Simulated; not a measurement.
Nudged elastic band run: F2Ge2H6

input.yaml

```yaml
crystal:
  periodic: [false, false, false]
  atoms:
    - { symbol: Ge, position_ang: [0.492368, -0.397292, 0.209248] }
    - { symbol: Ge, position_ang: [0.427769, -0.268287, 2.651812] }
    - { symbol: H, position_ang: [-0.778984, -1.066268, 3.153825] }
    - { symbol: H, position_ang: [1.721729, -0.874744, 3.203582] }
    - { symbol: H, position_ang: [0.308768, 1.200808, 3.057257] }
    - { symbol: F, position_ang: [1.763134, 0.609424, -0.370115] }
    - { symbol: F, position_ang: [-0.930587, 0.341887, -0.425982] }
    - { symbol: H, position_ang: [0.637544, -1.737453, -0.501939] }
    - { symbol: H, position_ang: [-3.158157, 1.090442, 0.800664] }
    - { symbol: H, position_ang: [-3.725786, 1.218084, 1.270648] }
basis:
  gaussian: { orbitals: def2-SVP }
hamiltonian:
  xc: hf
neb:
  order_check: false
  images: 9
  f_tol: 0.03
  max_iterations: 55
  final_atoms:
    - { symbol: Ge, position_ang: [-0.57620207, 0.14442434, -1.0110872] }
    - { symbol: Ge, position_ang: [-0.15946563, -0.16737085, 3.61085601] }
    - { symbol: H, position_ang: [-0.51809254, -0.5161522, 5.06368989] }
    - { symbol: H, position_ang: [1.09701591, -0.93993861, 3.20251547] }
    - { symbol: H, position_ang: [0.07129528, 1.34172386, 3.49689825] }
    - { symbol: F, position_ang: [0.4059827, 0.49983068, 0.35178085] }
    - { symbol: F, position_ang: [0.29152945, 0.77877347, -2.34442431] }
    - { symbol: H, position_ang: [-0.6455453, -1.36218773, -1.16089936] }
    - { symbol: H, position_ang: [-1.87217388, 0.91802673, -0.87412989] }
    - { symbol: H, position_ang: [-1.33654593, -0.58052869, 2.71380029] }
  initial_path:
    images:
      - { positions_ang: [[0.492368, -0.397292, 0.209248], [0.427769, -0.268287, 2.651812], [-0.778984, -1.066268, 3.153825], [1.721729, -0.874744, 3.203582], [0.308768, 1.200808, 3.057257], [1.763134, 0.609424, -0.370115], [-0.930587, 0.341887, -0.425982], [0.637544, -1.737453, -0.501939], [-3.158157, 1.090442, 0.800664], [-3.725786, 1.218084, 1.270648]] }
      - { positions_ang: [[0.39342472, -0.30940277, 0.16734298], [0.34256427, -0.21063501, 2.67137568], [-0.8921081, -0.96298624, 3.17595115], [1.61058361, -0.87338829, 3.21449607], [0.28426413, 1.25369306, 3.10149177], [1.72520499, 0.52772683, -0.40824421], [-0.92931125, 0.54029912, -0.45036635], [0.38873719, -1.646666, -0.50680883], [-2.87638176, 0.84676548, 0.75738543], [-3.28917979, 0.95119483, 1.32637631]] }
      - { positions_ang: [[0.29448144, -0.22151354, 0.12543796], [0.25735953, -0.15298302, 2.69093936], [-1.0052322, -0.85970447, 3.1980773], [1.49943821, -0.87203257, 3.22541014], [0.25976026, 1.30657811, 3.14572654], [1.68727598, 0.44602965, -0.44637342], [-0.9280355, 0.73871125, -0.47475069], [0.13993037, -1.55587901, -0.51167867], [-2.59460652, 0.60308895, 0.71410686], [-2.85257358, 0.68430566, 1.38210462]] }
      - { positions_ang: [[0.19553815, -0.13362431, 0.08353295], [0.1721548, -0.09533104, 2.71050304], [-1.1183563, -0.75642271, 3.22020344], [1.38829282, -0.87067686, 3.23632421], [0.23525639, 1.35946317, 3.18996131], [1.64934697, 0.36433248, -0.48450263], [-0.92675975, 0.93712337, -0.49913504], [-0.10887644, -1.46509201, -0.5165485], [-2.31283127, 0.35941243, 0.67082829], [-2.41596737, 0.41741648, 1.43783294]] }
      - { positions_ang: [[0.09659487, -0.04573508, 0.04162793], [0.08695007, -0.03767905, 2.73006672], [-1.2314804, -0.65314094, 3.24232959], [1.27714743, -0.86932114, 3.24723827], [0.21075252, 1.41234823, 3.23419608], [1.61141796, 0.2826353, -0.52263184], [-0.925484, 1.13553549, -0.52351939], [-0.35768325, -1.37430502, -0.52141834], [-2.03105603, 0.1157359, 0.62754972], [-1.97936115, 0.15052731, 1.49356125]] }
      - { positions_ang: [[-0.00234841, 0.04215414, -0.00027709], [0.00174533, 0.01997294, 2.7496304], [-1.3446045, -0.54985918, 3.26445574], [1.16600204, -0.86796543, 3.25815234], [0.18624864, 1.46523328, 3.27843085], [1.57348894, 0.20093813, -0.56076106], [-0.92420825, 1.33394761, -0.54790373], [-0.60649006, -1.28351802, -0.52628817], [-1.74928079, -0.12794062, 0.58427115], [-1.54275494, -0.11636186, 1.54928956]] }
      - { positions_ang: [[-0.11711914, 0.06260818, -0.20243911], [-0.03049686, -0.01749582, 2.92187552], [-1.17930211, -0.54311778, 3.62430257], [1.15220481, -0.88236007, 3.24702497], [0.16325797, 1.4405314, 3.32212433], [1.3399877, 0.26071664, -0.37825267], [-0.68106071, 1.22291278, -0.90720785], [-0.61430111, -1.29925196, -0.65321041], [-1.77385941, 0.08125285, 0.29259094], [-1.50151314, -0.20919523, 1.78219171]] }
      - { positions_ang: [[-0.23188988, 0.08306222, -0.40460114], [-0.06273905, -0.05496458, 3.09412065], [-1.01399972, -0.53637639, 3.9841494], [1.13840759, -0.8967547, 3.23589759], [0.1402673, 1.41582951, 3.36581781], [1.10648645, 0.32049515, -0.19574429], [-0.43791317, 1.11187796, -1.26651196], [-0.62211216, -1.3149859, -0.78013265], [-1.79843802, 0.29044632, 0.00091073], [-1.46027134, -0.30202859, 2.01509385]] }
      - { positions_ang: [[-0.34666061, 0.10351626, -0.60676316], [-0.09498125, -0.09243333, 3.26636577], [-0.84869732, -0.52963499, 4.34399623], [1.12461036, -0.91114934, 3.22477022], [0.11727663, 1.39112763, 3.40951129], [0.8729852, 0.38027366, -0.01323591], [-0.19476563, 1.00084313, -1.62581608], [-0.6299232, -1.33071984, -0.90705488], [-1.82301664, 0.49963979, -0.29076948], [-1.41902954, -0.39486196, 2.247996]] }
      - { positions_ang: [[-0.46143134, 0.1239703, -0.80892518], [-0.12722344, -0.12990209, 3.43861089], [-0.68339493, -0.5228936, 4.70384306], [1.11081313, -0.92554397, 3.21364285], [0.09428596, 1.36642574, 3.45320477], [0.63948395, 0.44005217, 0.16927247], [0.04838191, 0.8898083, -1.98512019], [-0.63773425, -1.34645379, -1.03397712], [-1.84759526, 0.70883326, -0.58244968], [-1.37778773, -0.48769532, 2.48089815]] }
      - { positions_ang: [[-0.57620207, 0.14442434, -1.0110872], [-0.15946563, -0.16737085, 3.61085601], [-0.51809254, -0.5161522, 5.06368989], [1.09701591, -0.93993861, 3.20251547], [0.07129528, 1.34172386, 3.49689825], [0.4059827, 0.49983068, 0.35178085], [0.29152945, 0.77877347, -2.34442431], [-0.6455453, -1.36218773, -1.16089936], [-1.87217388, 0.91802673, -0.87412989], [-1.33654593, -0.58052869, 2.71380029]] }
```

Launched with:

```bash
$ dft run input.yaml --threads 2 --pin off --max-ram 3072MiB --backend cpu --events-out ev --progress --plain --runs-dir out
```

Output, in part (warnings, iteration lines, the closing report on the highest movable image, with atoms numbered from 0):

```
NEB end point (image 0): max|allowed force component| = 1.965e-2 eV/Å (the criterion of neb.relax_end_points is 1.000e-2)
NEB end point (image 10): max|allowed force component| = 3.009e-2 eV/Å (the criterion of neb.relax_end_points is 1.000e-2)
NEB iter   1: max|band force component| = 3.019e1 eV/Å  barrier→ = 11.9030 eV  barrier← = 12.1980 eV  Δτ_max = 0.2000 Å  (345 SCF iters)
NEB iter   2: max|band force component| = 9.326e0 eV/Å  barrier→ = 4.9376 eV  barrier← = 5.2325 eV  Δτ_max = 0.2000 Å  (308 SCF iters)
NEB iter   3: max|band force component| = 4.376e0 eV/Å  barrier→ = 3.1985 eV  barrier← = 3.4934 eV  Δτ_max = 0.2000 Å  (282 SCF iters)
NEB iter   4: max|band force component| = 1.492e0 eV/Å  barrier→ = 2.6719 eV  barrier← = 2.9668 eV  Δτ_max = 0.1991 Å  (284 SCF iters)
NEB iter   5: max|band force component| = 5.534e-1 eV/Å  barrier→ = 2.7782 eV  barrier← = 3.0731 eV  Δτ_max = 0.1559 Å  (290 SCF iters)
NEB iter   6: max|band force component| = 5.589e-1 eV/Å  barrier→ = 2.4978 eV  barrier← = 2.7927 eV  Δτ_max = 0.0781 Å  (293 SCF iters)
NEB iter   7: max|band force component| = 2.160e0 eV/Å  barrier→ = 2.4438 eV  barrier← = 2.7387 eV  CI = image 5  Δτ_max = 0.1550 Å  (295 SCF iters)
NEB iter   8: max|band force component| = 2.636e0 eV/Å  barrier→ = 2.8328 eV  barrier← = 3.1277 eV  CI = image 5  Δτ_max = 0.1556 Å  (295 SCF iters)
NEB iter   9: max|band force component| = 3.013e0 eV/Å  barrier→ = 3.1164 eV  barrier← = 3.4113 eV  CI = image 5  Δτ_max = 0.2000 Å  (297 SCF iters)
NEB iter  10: max|band force component| = 2.001e0 eV/Å  barrier→ = 3.9581 eV  barrier← = 4.2530 eV  CI = image 5  Δτ_max = 0.2000 Å  (295 SCF iters)
NEB iter  11: max|band force component| = 1.502e0 eV/Å  barrier→ = 3.8241 eV  barrier← = 4.1190 eV  CI = image 5  Δτ_max = 0.1987 Å  (291 SCF iters)
NEB iter  12: max|band force component| = 1.075e0 eV/Å  barrier→ = 3.8180 eV  barrier← = 4.1129 eV  CI = image 5  Δτ_max = 0.0607 Å  (294 SCF iters)
NEB iter  13: max|band force component| = 6.945e-1 eV/Å  barrier→ = 3.7756 eV  barrier← = 4.0705 eV  CI = image 5  Δτ_max = 0.1044 Å  (303 SCF iters)
NEB iter  14: max|band force component| = 3.802e-1 eV/Å  barrier→ = 3.7987 eV  barrier← = 4.0937 eV  CI = image 5  Δτ_max = 0.0530 Å  (300 SCF iters)
NEB iter  15: max|band force component| = 2.468e-1 eV/Å  barrier→ = 3.7623 eV  barrier← = 4.0572 eV  CI = image 5  Δτ_max = 0.0419 Å  (302 SCF iters)
NEB iter  16: max|band force component| = 1.216e-1 eV/Å  barrier→ = 3.7526 eV  barrier← = 4.0476 eV  CI = image 5  Δτ_max = 0.0306 Å  (303 SCF iters)
NEB iter  17: max|band force component| = 8.476e-2 eV/Å  barrier→ = 3.7513 eV  barrier← = 4.0462 eV  CI = image 5  Δτ_max = 0.0886 Å  (299 SCF iters)
NEB iter  18: max|band force component| = 1.306e-1 eV/Å  barrier→ = 3.7481 eV  barrier← = 4.0430 eV  CI = image 5  Δτ_max = 0.0445 Å  (295 SCF iters)
NEB iter  19: max|band force component| = 1.002e-1 eV/Å  barrier→ = 3.7470 eV  barrier← = 4.0419 eV  CI = image 5  Δτ_max = 0.0444 Å  (301 SCF iters)
NEB iter  20: max|band force component| = 9.043e-2 eV/Å  barrier→ = 3.7465 eV  barrier← = 4.0414 eV  CI = image 5  Δτ_max = 0.0443 Å  (298 SCF iters)
NEB iter  21: max|band force component| = 5.924e-2 eV/Å  barrier→ = 3.7463 eV  barrier← = 4.0412 eV  CI = image 5  Δτ_max = 0.0443 Å  (302 SCF iters)
NEB iter  22: max|band force component| = 4.204e-2 eV/Å  barrier→ = 3.7462 eV  barrier← = 4.0411 eV  CI = image 5  Δτ_max = 0.0323 Å  (303 SCF iters)
NEB iter  23: max|band force component| = 2.264e-2 eV/Å  barrier→ = 3.7462 eV  barrier← = 4.0411 eV  CI = image 5  Δτ_max = 0.0000 Å  (770 SCF iters)
Total energy: -118432.56054915 eV, -4352.3163237085 hartree
Atom 0 at    -0.359268    -0.010398     0.032109 Å, force    -0.015305    -0.016222    -0.001822 eV/Å
Atom 1 at    -0.037048    -0.021338     2.780965 Å, force     0.005072     0.007187     0.000178 eV/Å
Atom 2 at    -1.194557    -0.371962     3.729406 Å, force    -0.002352    -0.001025     0.000505 eV/Å
Atom 3 at     1.066066    -1.071603     2.889807 Å, force    -0.001347     0.000303    -0.001812 eV/Å
Atom 4 at     0.474537     1.389020     3.058039 Å, force     0.000384    -0.001442     0.001944 eV/Å
Atom 5 at     1.308392     0.486436     0.211036 Å, force     0.022594     0.007033     0.004609 eV/Å
Atom 6 at    -0.803413     1.384423    -0.855202 Å, force    -0.004181     0.007007    -0.005320 eV/Å
Atom 7 at    -0.259838    -1.388236    -0.569079 Å, force     0.000084    -0.001069    -0.001117 eV/Å
Atom 8 at    -2.070661    -0.202424     0.431703 Å, force    -0.003209     0.005485    -0.001270 eV/Å
Atom 9 at    -1.366412    -0.077316     1.340215 Å, force    -0.001739    -0.007258     0.004104 eV/Å
Dipole moment:    -0.263902    -0.514713     0.430191 e Å
```

It converged. Neighbouring images differ by up to 3.2 eV, so the band resolves the path poorly. A vibrational analysis at the climbing image gives one clearly imaginary mode, 1886i cm⁻¹: a first-order saddle point. The orbitals stay closed-shell, which can raise the energy where a bond breaks towards radicals; this wasn't checked here.

Final band (atoms are numbered from 1 in the order of the input):

```csv
image,path coordinate (Å),energy (kJ/mol),Ge1–Ge2 (Å),H9–H10 (Å),Ge1–H9 (Å)
0,0.00,0.0,2.45,0.75,3.99
1,1.09,0.4,2.45,0.75,3.86
2,2.17,1.0,2.45,0.75,3.58
3,3.26,5.3,2.45,0.75,3.05
4,4.34,55.7,2.47,0.75,2.43
5,5.43,361.5,2.77,1.16,1.77
6,6.32,116.5,3.23,1.76,1.54
7,7.21,10.7,3.70,2.01,1.51
8,8.10,-23.4,4.17,2.52,1.51
9,8.99,-28.0,4.47,3.19,1.51
10,9.89,-28.5,4.65,3.93,1.52
```

The run took 6.8 min on 2 threads of Arm Neoverse V2, with other jobs on the host, peak memory 0.35 GiB.
